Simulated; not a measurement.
Rf III, 102 electrons, occupied as [Rn] 5f14 7s1.75 7p0.25 (fractional occupations, a model configuration).

Method: Dirac Kohn-Sham, PBEsol, spin-unpolarised, spherical densities, point nucleus; open shells fill j = l - 1/2 first; computed with a radial shooting solver on a logarithmic mesh with Libxc functionals.

Energy parts (eV):
total: -1054963.84
kinetic: 1415575.80
electron-nucleus: -2837537.56
Hartree: 383249.95
exchange-correlation: -16252.03

Orbitals (lengths in bohr, moments of r in powers of bohr; <r^-3> diverges for s and p1/2; r(90%) holds 90 % of the orbital's charge):
| orbital | occ. | eigenvalue (eV) | r(90%) | <r> | <r^-3> | <r^4> |
|---|---|---|---|---|---|---|
| 1s1/2 | 2 | -157755.2 | 0.0211 | 0.01119 | - | 9.762e-08 |
| 2s1/2 | 2 | -30963.88 | 0.0739 | 0.04610 | - | 0.00001236 |
| 2p1/2 | 2 | -29943.33 | 0.0632 | 0.03660 | - | 6.783e-06 |
| 2p3/2 | 4 | -22736.56 | 0.0792 | 0.04864 | 55680 | 0.00001647 |
| 3s1/2 | 2 | -8121.653 | 0.180 | 0.1211 | - | 0.0004412 |
| 3p1/2 | 2 | -7663.842 | 0.172 | 0.1130 | - | 0.0003660 |
| 3p3/2 | 4 | -5950.452 | 0.202 | 0.1345 | 14600 | 0.0006952 |
| 3d3/2 | 4 | -5273.891 | 0.179 | 0.1151 | 2630 | 0.0004257 |
| 3d5/2 | 6 | -4956.586 | 0.187 | 0.1211 | 1863 | 0.0005054 |
| 4s1/2 | 2 | -2226.129 | 0.374 | 0.2607 | - | 0.008477 |
| 4p1/2 | 2 | -2013.994 | 0.374 | 0.2575 | - | 0.008388 |
| 4p3/2 | 4 | -1540.629 | 0.429 | 0.2978 | 4118 | 0.01471 |
| 4d3/2 | 4 | -1219.406 | 0.429 | 0.2904 | 715.1 | 0.01440 |
| 4d5/2 | 6 | -1137.782 | 0.445 | 0.3017 | 490.3 | 0.01662 |
| 4f5/2 | 6 | -714.4585 | 0.433 | 0.2827 | 129.6 | 0.01471 |
| 4f7/2 | 8 | -691.2641 | 0.440 | 0.2880 | 119.0 | 0.01573 |
| 5s1/2 | 2 | -541.7629 | 0.740 | 0.5248 | - | 0.1326 |
| 5p1/2 | 2 | -452.5646 | 0.765 | 0.5387 | - | 0.1510 |
| 5p3/2 | 4 | -325.4423 | 0.884 | 0.6224 | 1097 | 0.2691 |
| 5d3/2 | 4 | -198.4250 | 0.976 | 0.6733 | 165.9 | 0.3959 |
| 5d5/2 | 6 | -179.9380 | 1.02 | 0.7010 | 111.1 | 0.4666 |
| 5f5/2 | 6 | -37.7835 | 1.45 | 0.9249 | 17.58 | 2.051 |
| 5f7/2 | 8 | -34.7872 | 1.50 | 0.9535 | 15.63 | 2.370 |
| 6s1/2 | 2 | -96.2072 | 1.62 | 1.139 | - | 3.008 |
| 6p1/2 | 2 | -68.5342 | 1.80 | 1.253 | - | 4.598 |
| 6p3/2 | 4 | -47.6251 | 2.19 | 1.514 | 166.7 | 9.947 |
| 6d3/2 | 0 | -19.3004 | 3.26 | 2.157 | 12.67 | 47.71 |
| 6d5/2 | 0 | -17.9411 | 3.44 | 2.282 | 8.012 | 59.41 |
| 7s1/2 | 1.75 | -20.5493 | 4.01 | 2.817 | - | 112.1 |
| 7p1/2 | 0.25 | -14.8997 | 4.74 | 3.311 | - | 217.6 |
| 7p3/2 | 0 | -12.2387 | 5.51 | 3.864 | 23.13 | 397.4 |

The highest occupied level is 7p1/2 at -14.900 eV. The configuration is held as typed, so some empty levels lie below it. Summed over all electrons, <r^2> = 61.96 bohr^2, which gives a Langevin (diamagnetic) susceptibility term of -49.1 x 10^-6 cm^3/mol. The density falls to 0.001 e/bohr^3 at r = 4.29 bohr.

Time and hardware: the calculation behind this took 0.33 s of wall time on one thread (processor not recorded).
